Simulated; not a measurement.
Reactions of C₂H₄FNOSi, SMILES `C[SiH](F)N=C=O`.

Calculated with an electronic-structure code (gas phase, PBE0-D4/def2-TZVP geometries, no zero-point term in ΔE). CCSD(T)/CBS is the MP2 limit (def2-TZVPP, def2-QZVPP) plus CCSD(T) − MP2 in def2-TZVPP, frozen cores. This one scheme is used for every species, atoms too. DFT in def2-TZVPP. B3LYP here is the variant with VWN-RPA as its local correlation; programs differ in this. No spin–orbit coupling; open shells (•) take unrestricted orbitals. Spin–orbit coupling would lower the free atoms: a little for C, F, O, Si. Elements past krypton have def2 core potentials. For Hf, Se outer-core shells are correlated without core-valence functions, so the limit isn't a true one: a few kJ/mol of doubt a bond, and 10 to 20 or more in all where bonds break to atoms. Scalar relativity is left out up to krypton. Each species was taken in one conformer, which may not be the lowest.

```csv
reaction,CCSD(T)/CBS(def2) (kJ/mol)
`C[SiH](F)N=C=O` → F• + `C[SiH]N=C=O`•,?
`C[SiH](F)N=C=O` + HCl → `O=C=N[SiH](F)Cl` + CH₄,-97
`C[SiH](F)N=C=O` → `C[Si]F` + `N=C=O`,?
`C[SiH](F)N=C=O` → `[N]=C=O`• + `C[SiH]F`•,544
`C[SiH](F)N=C=O` → 2 C• + F• + 4 H• + N• + O• + Si•,4325
`C[SiH](F)N=C=O` + HCl → `C[SiH](Cl)N=C=O` + H–F,?
`C[SiH](F)N=C=O` + CH₃OH → `CO[SiH](F)N=C=O` + CH₄,-116
`C[SiH](F)N=C=O` + `[OH][Hf]([F])([SH])[Cl]` → `C[S][Hf]([OH])([F])[Cl]` + `O=C=N[SiH2]F`,79
`C[SiH](F)N=C=O` + `O[SiH2]O` → `C[SiH](F)O[SiH2]O` + `N=C=O`,-26
`C[SiH](F)N=C=O` + `FB(Cl)[SeH]` → `C[Se]B(F)Cl` + `O=C=N[SiH2]F`,55
```

Q: Fill in the missing values. (Estimate.)

A: the program gave: `C[SiH](F)N=C=O` → F• + `C[SiH]N=C=O`•: +678.6 kJ/mol; `C[SiH](F)N=C=O` → `C[Si]F` + `N=C=O`: +305.2 kJ/mol; `C[SiH](F)N=C=O` + HCl → `C[SiH](Cl)N=C=O` + H–F: +41.7 kJ/mol.

Largest T1 diagnostic: 0.026, for `[N]=C=O`•, so its coupled-cluster energy is less sure.

Wall-clock times of runs on species here (2 to 13 atoms): PBE0-D4/def2-TZVPP single point (20 runs), 0.15 to 27 s each on 2 to 4 threads, plus one NVIDIA H100 GPU for 3 of the runs; PBE0-D4/def2-TZVP vibrational analysis (18 runs), 1.2 s to 2.9 min each on 2 to 4 threads, plus one NVIDIA H100 GPU for one of the runs. They ran on various AMD EPYC, Arm Neoverse and Intel Xeon processors (where recorded). Some hosts and some GPUs were shared with other jobs. The program was a development build.
